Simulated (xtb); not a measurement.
xtb input (GFN1-xTB):

```bash
xtb mol.xyz --gfn 1 --opt tight --chrg 0 --uhf 4
```
mol.xyz:
```
2

Mo    -0.00000000    -0.00000000    -0.27163816
O      0.00000000     0.00000000     1.42610032
```

Output:

```
-----------------------------------------------------------
     |                   =====================                   |
     |                           x T B                           |
     |                   =====================                   |
     |                         S. Grimme                         |
     |          Mulliken Center for Theoretical Chemistry        |
     |                    University of Bonn                     |
      -----------------------------------------------------------

   xtb is free software: you can redistribute it and/or modify it under
   the terms of the GNU Lesser General Public License as published by
   the Free Software Foundation, either version 3 of the License, or
   (at your option) any later version.

   xtb is distributed in the hope that it will be useful,
   but WITHOUT ANY WARRANTY; without even the implied warranty of
   MERCHANTABILITY or FITNESS FOR A PARTICULAR PURPOSE.  See the
   GNU Lesser General Public License for more details.

   Cite this work as:
   * C. Bannwarth, E. Caldeweyher, S. Ehlert, A. Hansen, P. Pracht,
     J. Seibert, S. Spicher, S. Grimme, WIREs Comput. Mol. Sci., 2020, 11,
     e01493. DOI: 10.1002/wcms.1493

   for GFN2-xTB:
   * C. Bannwarth, S. Ehlert and S. Grimme., J. Chem. Theory Comput., 2019,
     15, 1652-1671. DOI: 10.1021/acs.jctc.8b01176
   for GFN1-xTB:
   * S. Grimme, C. Bannwarth, P. Shushkov, J. Chem. Theory Comput., 2017,
     13, 1989-2009. DOI: 10.1021/acs.jctc.7b00118
   for GFN0-xTB:
   * P. Pracht, E. Caldeweyher, S. Ehlert, S. Grimme, ChemRxiv, 2019, preprint.
     DOI: 10.26434/chemrxiv.8326202.v1
   for GFN-FF:
   * S. Spicher and S. Grimme, Angew. Chem. Int. Ed., 2020, 59, 15665-15673.
     DOI: 10.1002/anie.202004239

   for ALPB and GBSA implicit solvation:
   * S. Ehlert, M. Stahn, S. Spicher, S. Grimme, J. Chem. Theory Comput.,
     2021, 17, 4250-4261. DOI: 10.1021/acs.jctc.1c00471

   for ddCOSMO and CPCM-X implicit solvation:
   * M. Stahn, S. Ehlert, S. Grimme, J. Phys. Chem. A,
     2023, XX, XXXX-XXXX. DOI: 10.1021/acs.jpca.3c04382

   for DFT-D4:
   * E. Caldeweyher, C. Bannwarth and S. Grimme, J. Chem. Phys., 2017,
     147, 034112. DOI: 10.1063/1.4993215
   * E. Caldeweyher, S. Ehlert, A. Hansen, H. Neugebauer, S. Spicher,
     C. Bannwarth and S. Grimme, J. Chem. Phys., 2019, 150, 154122.
     DOI: 10.1063/1.5090222
   * E. Caldeweyher, J.-M. Mewes, S. Ehlert and S. Grimme, Phys. Chem. Chem. Phys.
     2020, 22, 8499-8512. DOI: 10.1039/D0CP00502A

   for sTDA-xTB:
   * S. Grimme and C. Bannwarth, J. Chem. Phys., 2016, 145, 054103.
     DOI: 10.1063/1.4959605

   in the mass-spec context:
   * V. Asgeirsson, C. Bauer and S. Grimme, Chem. Sci., 2017, 8, 4879.
[...]
      -------------------------------------------------------------
         1        2.0000           -0.7147760             -19.4500
         2        2.0000           -0.5013161             -13.6415
         3        2.0000           -0.4980766             -13.5534
         4        2.0000           -0.4980766             -13.5534
         5        1.0000           -0.3755715             -10.2198
         6        1.0000           -0.3651744              -9.9369
         7        1.0000           -0.3651744              -9.9369
         8        0.5000           -0.3244136              -8.8277 (HOMO)
         9        0.5000           -0.3244136              -8.8277 (LUMO)
        10                         -0.2469768              -6.7206
        11                         -0.1670535              -4.5458
        12                         -0.1670535              -4.5458
        13                          0.2595724               7.0633
      -------------------------------------------------------------
                  HL-Gap            0.0000000 Eh            0.0000 eV
             Fermi-level           -0.3806188 Eh          -10.3572 eV

 SCC (total)                   0 d,  0 h,  0 min,  0.001 sec
 SCC setup                      ...        0 min,  0.000 sec (  4.913%)
 Dispersion                     ...        0 min,  0.000 sec (  1.013%)
 classical contributions        ...        0 min,  0.000 sec (  0.435%)
 integral evaluation            ...        0 min,  0.000 sec ( 41.401%)
 iterations                     ...        0 min,  0.000 sec ( 14.712%)
 molecular gradient             ...        0 min,  0.000 sec ( 30.688%)
 printout                       ...        0 min,  0.000 sec (  5.766%)

         :::::::::::::::::::::::::::::::::::::::::::::::::::::
         ::                     SUMMARY                     ::
         :::::::::::::::::::::::::::::::::::::::::::::::::::::
         :: total energy              -6.568498365268 Eh    ::
         :: gradient norm              0.000218370905 Eh/a0 ::
         :: HOMO-LUMO gap              0.000000000000 eV    ::
         ::.................................................::
         :: SCC energy                -6.588985114258 Eh    ::
         :: -> electrostatic           0.093356375911 Eh    ::
         :: repulsion energy           0.020752650741 Eh    ::
         :: dispersion energy         -0.000265901750 Eh    ::
         :: halogen bond corr.         0.000000000000 Eh    ::
         :: add. restraining           0.000000000000 Eh    ::
         :: total charge               0.000000000000 e     ::
         :::::::::::::::::::::::::::::::::::::::::::::::::::::

           -------------------------------------------------
          |                Property Printout                |
           -------------------------------------------------

    * Orbital Energies and Occupations

         #    Occupation            Energy/Eh            Energy/eV
      -------------------------------------------------------------
         1        2.0000           -0.7147760             -19.4500
         2        2.0000           -0.5013161             -13.6415
         3        2.0000           -0.4980766             -13.5534
         4        2.0000           -0.4980766             -13.5534
         5        1.0000           -0.3755715             -10.2198
         6        1.0000           -0.3651744              -9.9369
         7        1.0000           -0.3651744              -9.9369
         8        0.5000           -0.3244136              -8.8277 (HOMO)
         9        0.5000           -0.3244136              -8.8277 (LUMO)
        10                         -0.2469768              -6.7206
        11                         -0.1670535              -4.5458
        12                         -0.1670535              -4.5458
        13                          0.2595724               7.0633
      -------------------------------------------------------------
                  HL-Gap            0.0000000 Eh            0.0000 eV
             Fermi-level           -0.3806188 Eh          -10.3572 eV

  Mulliken/CM5 charges         n(s)   n(p)   n(d)
     1Mo    0.55920  0.76352   0.825  0.535  4.081
     2O    -0.55920 -0.76352   1.708  4.851  0.000

Wiberg/Mayer (AO) data.
largest (>0.10) Wiberg bond orders for each atom

 ---------------------------------------------------------------------------
     #   Z sym  total        # sym  WBO       # sym  WBO       # sym  WBO
 ---------------------------------------------------------------------------
     1  42 Mo   2.227 --     2 O    2.227
     2   8 O    2.227 --     1 Mo   2.227
 ---------------------------------------------------------------------------

Topologies differ in total number of bonds
Writing topology from bond orders to xtbtopo.mol

 dipole moment from electron density (au)
     X       Y       Z
  -0.0000   0.0000  -2.9473  total (Debye):    7.491

           -------------------------------------------------
          |                Geometry Summary                 |
           -------------------------------------------------

      molecular mass/u    :      111.9591935
   center of mass at/Å    :        0.0000000       0.0000000      -0.0376852
  moments of inertia/u·Å² :        0.0000000E+00   0.4066260E+02   0.4066260E+02
rotational constants/cm⁻¹ :             Infinity   0.4145734E+00   0.4145734E+00

optimized geometry written to: xtbopt.xyz

           -------------------------------------------------
          | TOTAL ENERGY               -6.568498365268 Eh   |
          | GRADIENT NORM               0.000218370905 Eh/α |
          | HOMO-LUMO GAP               0.000000000000 eV   |
           -------------------------------------------------

------------------------------------------------------------------------
Note: The following floating-point exceptions are signalling: IEEE_DIVIDE_BY_ZERO IEEE_UNDERFLOW_FLAG IEEE_DENORMAL
normal termination of xtb
------------------------------------------------------------------------
 total:
 SCF:
 ANC optimizer:
```
